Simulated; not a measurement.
Tuning the range parameter of LC-ωPBE so that −HOMO meets the ionisation energy; basis def2-SVP. System: NiI2(NCMe)2 (C₄H₆I₂N₂Ni). The state is a triplet with charge 0. Geometry: r2SCAN-D4/def2-SVP. The ionised state is a quartet, and HOMO is the level of the spin that leaves.

Geometry of the triplet:

```tsv
atom	x (Å)	y (Å)	z (Å)
Ni1	-1.1557	0.1044	-1.2046
I2	-2.0388	2.4591	-1.4604
I3	-1.5955	-2.1268	-2.3071
N4	-1.3921	-0.2626	0.6828
C5	-1.7166	-0.4932	1.7711
C6	-2.1446	-0.7802	3.1221
H7	-3.0688	-1.3778	3.0973
H8	-2.3398	0.1579	3.6632
H9	-1.3675	-1.3493	3.6542
N10	0.7637	0.3202	-1.3495
C11	1.8822	0.4780	-1.6075
C12	3.2732	0.6773	-1.9476
H13	3.3551	1.4323	-2.7440
H14	3.7132	-0.2667	-2.3027
H15	3.8321	1.0274	-1.0672
```

In the def2 sets I takes a core potential; there is no spin–orbit coupling. At LC-ωPBE (ω = 0.10 bohr⁻¹)/def2-SVP a singlet of charge 0 lies 0.35 eV below the triplet, each at its own geometry.

```
ω (1/bohr)  HOMO (eV)  LUMO (eV)  vertical IE (eV)  HOMO + IE (eV)
      0.15      -6.52      -2.00              7.11            0.60
       0.2      -7.00      -1.56              7.29            0.29
       0.3      -7.72      -1.02              7.64           -0.08
```

Estimate the row for 0.1 bohr⁻¹.


```json
{"ω (1/bohr)": "0.1", "HOMO (eV)": "-5.94", "LUMO (eV)": "-2.52", "vertical IE (eV)": "6.98", "HOMO + IE (eV)": "1.04"}
```

Where does the tuning condition hold?

Near ω = 0.28 bohr⁻¹, by linear interpolation.

Timing: 8 timed runs behind this (inputs of 15 atoms) took 27 to 55 s of wall time each (median 40 s), on 2 threads of AMD EPYC 7R13. Launch command: `dft run in.yaml --threads 2 --pin off --events-out ev --progress --plain --max-ram 32768MiB --backend cpu`. The hosts were shared with other jobs. The program was a development build.
